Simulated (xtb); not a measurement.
xtb input (GFN2-xTB):

```bash
xtb mol.xyz --gfn 2 --ohess tight --chrg -1 --uhf 1
```
mol.xyz:
```
3

Si    -0.01229781    -0.01966867     0.88574660
Cl     1.06012738     1.20795533    -0.43089465
Cl    -1.01946461    -1.16857161    -0.46134797
```

Output:

```
-----------------------------------------------------------
     |                   =====================                   |
     |                           x T B                           |
     |                   =====================                   |
     |                         S. Grimme                         |
     |          Mulliken Center for Theoretical Chemistry        |
     |                    University of Bonn                     |
      -----------------------------------------------------------

   xtb is free software: you can redistribute it and/or modify it under
   the terms of the GNU Lesser General Public License as published by
   the Free Software Foundation, either version 3 of the License, or
   (at your option) any later version.

   xtb is distributed in the hope that it will be useful,
   but WITHOUT ANY WARRANTY; without even the implied warranty of
   MERCHANTABILITY or FITNESS FOR A PARTICULAR PURPOSE.  See the
   GNU Lesser General Public License for more details.

   Cite this work as:
   * C. Bannwarth, E. Caldeweyher, S. Ehlert, A. Hansen, P. Pracht,
     J. Seibert, S. Spicher, S. Grimme, WIREs Comput. Mol. Sci., 2020, 11,
     e01493. DOI: 10.1002/wcms.1493

   for GFN2-xTB:
   * C. Bannwarth, S. Ehlert and S. Grimme., J. Chem. Theory Comput., 2019,
     15, 1652-1671. DOI: 10.1021/acs.jctc.8b01176
   for GFN1-xTB:
   * S. Grimme, C. Bannwarth, P. Shushkov, J. Chem. Theory Comput., 2017,
     13, 1989-2009. DOI: 10.1021/acs.jctc.7b00118
   for GFN0-xTB:
   * P. Pracht, E. Caldeweyher, S. Ehlert, S. Grimme, ChemRxiv, 2019, preprint.
     DOI: 10.26434/chemrxiv.8326202.v1
   for GFN-FF:
   * S. Spicher and S. Grimme, Angew. Chem. Int. Ed., 2020, 59, 15665-15673.
     DOI: 10.1002/anie.202004239

   for ALPB and GBSA implicit solvation:
   * S. Ehlert, M. Stahn, S. Spicher, S. Grimme, J. Chem. Theory Comput.,
     2021, 17, 4250-4261. DOI: 10.1021/acs.jctc.1c00471

   for ddCOSMO and CPCM-X implicit solvation:
   * M. Stahn, S. Ehlert, S. Grimme, J. Phys. Chem. A,
     2023, XX, XXXX-XXXX. DOI: 10.1021/acs.jpca.3c04382

   for DFT-D4:
   * E. Caldeweyher, C. Bannwarth and S. Grimme, J. Chem. Phys., 2017,
     147, 034112. DOI: 10.1063/1.4993215
   * E. Caldeweyher, S. Ehlert, A. Hansen, H. Neugebauer, S. Spicher,
     C. Bannwarth and S. Grimme, J. Chem. Phys., 2019, 150, 154122.
     DOI: 10.1063/1.5090222
   * E. Caldeweyher, J.-M. Mewes, S. Ehlert and S. Grimme, Phys. Chem. Chem. Phys.
     2020, 22, 8499-8512. DOI: 10.1039/D0CP00502A

   for sTDA-xTB:
   * S. Grimme and C. Bannwarth, J. Chem. Phys., 2016, 145, 054103.
     DOI: 10.1063/1.4959605

   in the mass-spec context:
   * V. Asgeirsson, C. Bauer and S. Grimme, Chem. Sci., 2017, 8, 4879.
[...]
     2  17 Cl   0.600 --     1 Si   0.589
     3  17 Cl   0.600 --     1 Si   0.589
 ---------------------------------------------------------------------------

Topologies differ in total number of bonds
Writing topology from bond orders to xtbtopo.mol

molecular dipole:
                 x           y           z       tot (Debye)
 q only:       -0.034      -0.034       1.914
   full:       -0.024      -0.021       0.764       1.943
molecular quadrupole (traceless):
                xx          xy          yy          xz          yz          zz
 q only:       -2.425     -11.997      -5.636      -0.178      -0.226       8.061
  q+dip:       -1.030     -11.777      -4.182      -0.169      -0.196       5.213
   full:       -1.381     -10.269      -4.129      -0.158      -0.186       5.509

           -------------------------------------------------
          |                Geometry Summary                 |
           -------------------------------------------------

      molecular mass/u    :       98.9913739
   center of mass at/Å    :        0.0101049       0.0074308      -0.0769505
  moments of inertia/u·Å² :        0.4571220E+02   0.2396733E+03   0.2853855E+03
rotational constants/cm⁻¹ :        0.3687776E+00   0.7033588E-01   0.5906969E-01

           -------------------------------------------------
          |               Frequency Printout                |
           -------------------------------------------------
 projected vibrational frequencies (cm⁻¹)
eigval :       -0.00    -0.00    -0.00     0.00     0.00     0.00
eigval :       72.11   191.04   268.47
 reduced masses (amu)
   1: 33.83   2: 34.65   3: 29.99   4: 34.75   5: 32.27   6: 34.84   7: 34.71   8: 31.02
   9: 30.92
 IR intensities (km·mol⁻¹)
   1:  7.25   2:  4.05   3:  2.79   4:  2.22   5:  7.96   6:  8.11   7:  0.39   8:251.01
   9: 82.41
 Raman intensities (Ä⁴*amu⁻¹)
   1:  0.00   2:  0.00   3:  0.00   4:  0.00   5:  0.00   6:  0.00   7:  0.00   8:  0.00
   9:  0.00
 output can be read by thermo (or use thermo option).
 writing <g98.out> molden fake output.
 recommended (thermochemical) frequency scaling factor: 1.0
           -------------------------------------------------
          |             Thermodynamic Functions             |
           -------------------------------------------------

c2v symmetry found (for desy threshold:  0.10E+00) used in thermo

          ...................................................
          :                      SETUP                      :
          :.................................................:
          :  # frequencies                           3      :
          :  # imaginary freq.                       0      :
          :  linear?                             false      :
          :  only rotor calc.                    false      :
          :  symmetry                              c2v      :
          :  rotational number                       2      :
          :  scaling factor                  1.0000000      :
          :  rotor cutoff                   50.0000000 cm⁻¹ :
          :  imag. cutoff                  -20.0000000 cm⁻¹ :
          :.................................................:

    mode    ω/cm⁻¹     T·S(HO)/kcal·mol⁻¹    T·S(FR)/kcal·mol⁻¹   T·S(vib)
   ------------------------------------------------------------------------
       1     72.11    -1.22086 ( 81.23%)    -0.94770 ( 18.77%)    -1.16959
       2    191.04    -0.66120 ( 99.53%)    -0.65931 (  0.47%)    -0.66119
       3    268.47    -0.47883 ( 99.88%)    -0.55855 (  0.12%)    -0.47893
Note: The following floating-point exceptions are signalling: IEEE_UNDERFLOW_FLAG IEEE_DENORMAL
normal termination of xtb
   ------------------------------------------------------------------------

   temp. (K)  partition function   enthalpy   heat capacity  entropy
                                   cal/mol     cal/K/mol   cal/K/mol   J/K/mol
 298.15  VIB   7.78                 1145.476      5.363      7.747
         ROT  0.675E+05              888.752      2.981     25.080
         INT  0.525E+06             2034.229      8.344     32.827
         TR   0.953E+27             1481.254      4.968     39.670
         TOT                        3515.4826    13.3121    72.4969   303.3272

       T/K    H(0)-H(T)+PV         H(T)/Eh          T*S/Eh         G(T)/Eh
   ------------------------------------------------------------------------
    298.15    0.560228E-02    0.681342E-02    0.344456E-01   -0.276322E-01
   ------------------------------------------------------------------------

         :::::::::::::::::::::::::::::::::::::::::::::::::::::
         ::                  THERMODYNAMIC                  ::
         :::::::::::::::::::::::::::::::::::::::::::::::::::::
         :: total free energy         -11.079192266759 Eh   ::
         ::.................................................::
         :: total energy              -11.051560050312 Eh   ::
         :: zero point energy           0.001211140756 Eh   ::
         :: G(RRHO) w/o ZPVE           -0.028843357203 Eh   ::
         :: G(RRHO) contrib.           -0.027632216447 Eh   ::
         :::::::::::::::::::::::::::::::::::::::::::::::::::::

optimized geometry written to: xtbopt.xyz

           -------------------------------------------------
          | TOTAL ENERGY              -11.051560050312 Eh   |
          | TOTAL ENTHALPY            -11.044746631452 Eh   |
          | TOTAL FREE ENERGY         -11.079192266759 Eh   |
          | GRADIENT NORM               0.000019466282 Eh/α |
          | HOMO-LUMO GAP               1.754624658557 eV   |
           -------------------------------------------------

------------------------------------------------------------------------
------------------------------------------------------------------------
 total:
 SCF:
 ANC optimizer:
 analytical hessian:
```
